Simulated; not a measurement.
Results of a calculation; reference values are marked as such.
All-electron atom: Rg I in [Hg] 5f14 6p5.75 6d10 7s1.25 (fractional occupations, a model configuration).

Level of theory: scalar-relativistic Kohn-Sham, r2SCAN, spin-polarised, spherical densities, finite nucleus; open shells are filled with parallel spins first (spin-orbit coupling, left out, can overturn this in heavy ions); meta-GGA in the generalised Kohn-Sham scheme; Fermi nuclear charge, rms radius 6.05 fm (estimated from 0.836 A^(1/3) + 0.57 fm) (a radial shooting solver on a logarithmic mesh with Libxc functionals).

Energy parts (eV):
| part | energy |
|---|---|
| total | -1245917.41 |
| kinetic | 1635939.40 |
| electron-nucleus | -3309096.51 |
| Hartree | 445480.98 |
| exchange-correlation | -18241.28 |

Orbitals (lengths in bohr, moments of r in powers of bohr; <r^-3> diverges for s and p1/2; r(90%) holds 90 % of the orbital's charge):
orbital	occ.	eigenvalue (eV)	<1/r>	r(90%)	<r^-3>
1s up	1	-187668.5	182.8	0.0190	-
1s down	1	-187668.4	182.8	0.0190	-
2s up	1	-38071.64	43.18	0.0663	-
2s down	1	-38071.63	43.18	0.0663	-
2p up	3	-28790.86	30.99	0.0692	111200
2p down	3	-28790.84	30.99	0.0692	111200
3s up	1	-10191.30	15.42	0.161	-
3s down	1	-10191.29	15.42	0.161	-
3p up	3	-7706.717	12.13	0.178	29210
3p down	3	-7706.698	12.13	0.178	29210
3d up	5	-6163.984	10.92	0.169	2591
3d down	5	-6163.964	10.92	0.169	2591
4s up	1	-2899.277	6.737	0.333	-
4s down	1	-2899.238	6.737	0.333	-
4p up	3	-2093.667	5.512	0.376	8457
4p down	3	-2093.628	5.512	0.376	8457
4d up	5	-1503.985	4.929	0.397	707.1
4d down	5	-1503.942	4.929	0.397	707.1
4f up	7	-953.0637	4.565	0.390	165.4
4f down	7	-953.0238	4.565	0.390	165.4
5s up	1	-740.7985	3.167	0.650	-
5s down	1	-740.7136	3.167	0.650	-
5p up	3	-475.6789	2.604	0.755	2363
5p down	3	-475.6091	2.604	0.755	2362
5d up	5	-261.7490	2.225	0.868	174.8
5d down	5	-261.6616	2.226	0.868	174.8
6s up	1	-128.5395	1.433	1.35	-
6s down	1	-128.2598	1.433	1.34	-
5f up	7	-65.0842	1.781	1.10	29.32
5f down	7	-64.9508	1.782	1.10	29.35
6p up	3	-58.2992	1.094	1.72	453.6
6p down	2.75	-57.9873	1.095	1.72	454.3
7s up	1	-9.1477	0.5048	3.71	-
7s down	0.25	-8.2170	0.5024	3.77	-
6d up	5	-7.2263	0.7118	2.83	17.21
6d down	5	-6.7031	0.7161	2.81	17.47

The highest occupied level is 6d down at -6.703 eV. Spin moment in Bohr magnetons: 1.

Run time: the run behind this took 0.41 s of wall time on one thread (processor not recorded).
